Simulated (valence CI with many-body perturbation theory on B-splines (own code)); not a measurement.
## E1 line list for Rg⁹⁶⁺

Level of theory: valence CI with perturbative core correlation (CI+MBPT): five valence electrons over a frozen Dirac-Fock core [Ne], radial functions for each j: 9 s, 9 p, 8 d, 6 f, 3 g, 1 h, with the one-electron correlation potential Σ1 (screened to all orders), the two-electron term Σ2, the three-electron term Σ3, Breit, model QED; selected single and double excitations, second order for the rest (own B-spline code, finite nucleus).

The last digits are not significant, and no measured levels were compared; by estimate large intervals hold to a few tenths of a per cent, small ones and those within an open d or f shell to about a per cent. Among the levels kept, up to 620 cm⁻¹ of a level comes from second order outside the variational space, and about a tenth of that is noise between levels of different J, which matters for small intervals. The start configuration was taken from a lighter ion of the sequence.

Lines 51 to 100 of 223 in falling wavelength, among levels below 34734 × 10³ cm⁻¹, chosen from the strongest by gf and those to the six lowest levels. Wavelengths and rates use the calculated energies. Electric multipoles are in the length gauge, E1 and E2 with the static RPA response of the core. Weak lines are less certain than strong ones. Lines between different terms over intervals too small for the method are left out, as are lines whose strength nearly cancels. The highest levels of a list are the least certain.

Levels are named by their leading jj configuration (3d3/2^4 stands for four electrons in 3d with j = 3/2), which in mixed levels can hold well under half, so a name can repeat and another be missing. Letters in brackets count levels of one name in rising energy.

| λ vac (nm) | Upper | Lower | A (s⁻¹) | S (a.u.) with core polarisation | S without |
| --- | --- | --- | --- | --- | --- |
| 3.324 | (3s^2 3p1/2 3d3/2^2) J=5/2 | (3s^2 3p1/2 3p3/2 3d3/2) J=3/2 [b] | 1.59e+10 | 1.73e-03 | 1.75e-03 |
| 3.320 | (3s 3p1/2^2 3p3/2 3d3/2) J=3/2 [b] | (3s^2 3p1/2 3p3/2 3d3/2) J=1/2 [b] | 5.21e+10 | 3.76e-03 | 3.80e-03 |
| 3.308 | (3s^2 3p1/2 3d3/2 3d5/2) J=9/2 | (3s^2 3p1/2 3p3/2 3d5/2) J=7/2 [b] | 7.18e+09 | 1.28e-03 | 1.29e-03 |
| 3.295 | (3s^2 3p1/2 3d3/2 3d5/2) J=5/2 [b] | (3s^2 3p1/2 3p3/2 3d5/2) J=5/2 [b] | 9.83e+09 | 1.04e-03 | 1.05e-03 |
| 3.293 | (3s 3p1/2^2 3d3/2^2) J=5/2 | (3s^2 3p1/2 3d3/2^2) J=5/2 | 4.69e+10 | 4.96e-03 | 5.02e-03 |
| 3.281 | (3s 3p1/2^2 3d3/2^2) J=5/2 | (3s 3p1/2^2 3p3/2 3d3/2) J=3/2 [b] | 5.86e+10 | 6.13e-03 | 6.20e-03 |
| 3.278 | (3s^2 3p1/2 3p3/2 3d3/2) J=3/2 [b] | (3s^2 3p1/2 3p3/2^2) J=5/2 | 9.43e+10 | 6.56e-03 | 6.63e-03 |
| 3.271 | (3s 3p1/2^2 3p3/2 3d5/2) J=7/2 [a] | (3s^2 3p1/2 3p3/2 3d5/2) J=7/2 [a] | 1.34e+10 | 1.85e-03 | 1.87e-03 |
| 3.261 | (3s 3p1/2^2 3p3/2 3d5/2) J=7/2 [b] | (3s^2 3p1/2 3p3/2 3d5/2) J=9/2 | 1.01e+11 | 1.38e-02 | 1.39e-02 |
| 3.249 | (3s^2 3p1/2 3p3/2 3d3/2) J=5/2 [a] | (3s^2 3p1/2 3p3/2^2) J=3/2 | 2.31e+09 | 2.35e-04 | 2.38e-04 |
| 3.236 | (3s^2 3p1/2 3p3/2 3d3/2) J=7/2 | (3s^2 3p1/2 3p3/2^2) J=5/2 | 7.89e+09 | 1.05e-03 | 1.06e-03 |
| 3.234 | (3s^2 3p1/2 3p3/2 3d3/2) J=1/2 [a] | (3s^2 3p1/2 3p3/2^2) J=3/2 | 6.96e+08 | 2.32e-05 | 2.35e-05 |
| 3.226 | (3s 3p1/2^2 3p3/2 3d3/2) J=3/2 [b] | (3s^2 3p1/2 3p3/2 3d3/2) J=5/2 [a] | 6.08e+10 | 4.03e-03 | 4.07e-03 |
| 3.215 | (3s^2 3p1/2 3d3/2^2) J=5/2 | (3s^2 3p1/2 3p3/2 3d3/2) J=5/2 [a] | 1.14e+10 | 1.12e-03 | 1.13e-03 |
| 3.197 | (3s 3p1/2^2 3p3/2 3d3/2) J=3/2 [a] | (3s 3p1/2^2 3p3/2^2) J=5/2 | 4.77e+10 | 3.08e-03 | 3.11e-03 |
| 3.181 | (3s^2 3p1/2 3d3/2 3d5/2) J=5/2 [a] | (3s^2 3p1/2 3p3/2 3d5/2) J=3/2 [a] | 1.55e+10 | 1.47e-03 | 1.49e-03 |
| 3.168 | (3s^2 3p1/2^2 3d3/2) J=3/2 | (3s^2 3p1/2^2 3p3/2) J=3/2 | 3.31e+10 | 2.08e-03 | 2.10e-03 |
| 3.159 | (3s^2 3p1/2 3p3/2 3d3/2) J=1/2 [b] | (3s^2 3p1/2 3p3/2^2) J=3/2 | 1.67e+10 | 5.20e-04 | 5.25e-04 |
| 3.150 | (3s 3p1/2^2 3p3/2 3d3/2) J=1/2 [b] | (3s^2 3p1/2 3p3/2 3d3/2) J=3/2 [b] | 1.58e+11 | 4.89e-03 | 4.94e-03 |
| 3.146 | (3s 3p1/2^2 3d3/2^2) J=1/2 | (3s 3p1/2^2 3p3/2 3d3/2) J=1/2 [b] | 8.78e+10 | 2.70e-03 | 2.73e-03 |
| 3.145 | (3s^2 3p1/2 3p3/2 3d3/2) J=3/2 [b] | (3s^2 3p1/2 3p3/2^2) J=3/2 | 7.09e+08 | 4.36e-05 | 4.44e-05 |
| 3.131 | (3s^2 3p1/2 3d3/2^2) J=1/2 | (3s^2 3p1/2 3p3/2 3d3/2) J=1/2 [c] | 4.82e+10 | 1.46e-03 | 1.48e-03 |
| 3.130 | (3s 3p1/2^2 3p3/2 3d3/2) J=3/2 [b] | (3s^2 3p1/2 3p3/2 3d3/2) J=3/2 [a] | 1.77e+10 | 1.07e-03 | 1.08e-03 |
| 3.126 | (3s 3p1/2^2 3p3/2 3d5/2) J=3/2 [b] | (3s^2 3p1/2 3p3/2 3d5/2) J=5/2 [a] | 2.20e+10 | 1.33e-03 | 1.34e-03 |
| 3.111 | (3s 3p1/2^2 3p3/2 3d5/2) J=7/2 [b] | (3s^2 3p1/2 3p3/2 3d5/2) J=7/2 [a] | 4.53e+10 | 5.39e-03 | 5.45e-03 |
| 3.094 | (3s 3p1/2^2 3d3/2^2) J=3/2 | (3s 3p1/2^2 3p3/2 3d3/2) J=3/2 [a] | 3.94e+10 | 2.30e-03 | 2.32e-03 |
| 3.084 | (3s 3p1/2^2 3d3/2^2) J=5/2 | (3s 3p1/2^2 3p3/2 3d3/2) J=7/2 | 2.40e+10 | 2.09e-03 | 2.11e-03 |
| 3.081 | (3s^2 3p1/2 3d3/2 3d5/2) J=3/2 [a] | (3s^2 3p1/2 3p3/2 3d5/2) J=5/2 [a] | 1.85e+10 | 1.07e-03 | 1.08e-03 |
| 3.064 | (3s 3p1/2^2 3p3/2 3d3/2) J=7/2 | (3s 3p1/2^2 3p3/2^2) J=5/2 | 1.78e+10 | 2.02e-03 | 2.04e-03 |
| 2.987 | (3s 3p1/2^2 3p3/2 3d3/2) J=5/2 [b] | (3s^2 3p1/2 3p3/2 3d3/2) J=7/2 | 4.11e+10 | 3.24e-03 | 3.28e-03 |
| 2.983 | (3s^2 3p1/2 3d3/2 3d5/2) J=7/2 [a] | (3s^2 3p1/2 3p3/2 3d5/2) J=7/2 [a] | 9.91e+09 | 1.04e-03 | 1.05e-03 |
| 2.980 | (3s 3p1/2^2 3d3/2^2) J=1/2 | (3s 3p1/2^2 3p3/2 3d3/2) J=3/2 [b] | 3.72e+10 | 9.72e-04 | 9.80e-04 |
| 2.972 | (3s^2 3p1/2 3d3/2 3d5/2) J=9/2 | (3s^2 3p1/2 3p3/2 3d5/2) J=9/2 | 3.72e+10 | 4.83e-03 | 4.87e-03 |
| 2.943 | (3s 3p1/2^2 3d3/2^2) J=5/2 | (3s 3p1/2^2 3p3/2 3d3/2) J=5/2 [a] | 1.87e+10 | 1.41e-03 | 1.42e-03 |
| 2.866 | (3s 3p1/2^2 3p3/2 3d3/2) J=5/2 [b] | (3s^2 3p1/2 3p3/2 3d3/2) J=5/2 [a] | 1.82e+10 | 1.27e-03 | 1.28e-03 |
| 2.855 | (3s^2 3p1/2 3d3/2^2) J=3/2 | (3s^2 3p1/2 3p3/2 3d3/2) J=5/2 [b] | 2.87e+10 | 1.32e-03 | 1.33e-03 |
| 2.803 | (3s^2 3p1/2 3p3/2 3d3/2) J=1/2 [c] | (3s^2 3p1/2 3p3/2^2) J=1/2 | 9.22e+09 | 2.00e-04 | 2.04e-04 |
| 2.794 | (3s^2 3p1/2 3p3/2 3d3/2) J=5/2 [b] | (3s^2 3p1/2 3p3/2^2) J=5/2 | 9.18e+09 | 5.93e-04 | 6.00e-04 |
| 2.751 | (3s^2 3p1/2 3p3/2 3d3/2) J=3/2 [c] | (3s^2 3p1/2 3p3/2^2) J=1/2 | 4.56e+09 | 1.87e-04 | 1.89e-04 |
| 2.742 | (3s^2 3p1/2 3d3/2 3d5/2) J=5/2 [c] | (3s^2 3p1/2 3p3/2 3d5/2) J=7/2 [b] | 1.43e+10 | 8.73e-04 | 8.86e-04 |
| 2.697 | (3s^2 3p1/2 3p3/2 3d3/2) J=5/2 [b] | (3s^2 3p1/2 3p3/2^2) J=3/2 | 2.86e+09 | 1.66e-04 | 1.67e-04 |
| 2.592 | (3s^2 3p1/2 3p3/2 3d3/2) J=3/2 [c] | (3s^2 3p1/2 3p3/2^2) J=5/2 | 1.77e+10 | 6.10e-04 | 6.19e-04 |
| 2.551 | (3s^2 3p1/2 3p3/2 3d3/2) J=1/2 [c] | (3s^2 3p1/2 3p3/2^2) J=3/2 | 2.35e+10 | 3.85e-04 | 3.88e-04 |
| 2.508 | (3s^2 3p1/2 3p3/2 3d3/2) J=3/2 [c] | (3s^2 3p1/2 3p3/2^2) J=3/2 | 1.99e+09 | 6.19e-05 | 6.30e-05 |
| 2.502 | (3s^2 3p1/2 3d3/2 3d5/2) J=7/2 [b] | (3s^2 3p1/2 3p3/2 3d5/2) J=9/2 | 1.29e+10 | 7.97e-04 | 8.07e-04 |
| 1.553 | (3s 3p1/2^2 3p3/2 3d5/2) J=3/2 [a] | (3s^2 3p1/2 3p3/2 3d3/2) J=3/2 [c] | 2.05e+11 | 1.51e-03 | 1.52e-03 |
| 1.537 | (3s 3p1/2^2 3p3/2 3d5/2) J=3/2 [a] | (3s^2 3p1/2 3p3/2 3d3/2) J=1/2 [c] | 1.13e+11 | 8.06e-04 | 8.12e-04 |
| 1.504 | (3s 3p1/2^2 3p3/2 3d5/2) J=7/2 [a] | (3s^2 3p1/2 3p3/2 3d3/2) J=5/2 [b] | 1.21e+11 | 1.62e-03 | 1.63e-03 |
| 1.476 | (3s^2 3p1/2 3d3/2 3d5/2) J=5/2 [b] | (3s^2 3p1/2 3p3/2 3d3/2) J=3/2 [c] | 1.14e+11 | 1.08e-03 | 1.09e-03 |
| 1.471 | (3s 3p1/2^2 3p3/2 3d5/2) J=1/2 | (3s^2 3p1/2 3p3/2 3d3/2) J=1/2 [c] | 2.96e+11 | 9.29e-04 | 9.36e-04 |

The calculation behind this took 3.8 min (wall time) on one thread of Intel Xeon Platinum 8259CL (Skylake/Cascade Lake). The host was shared with other jobs, which can slow a run.
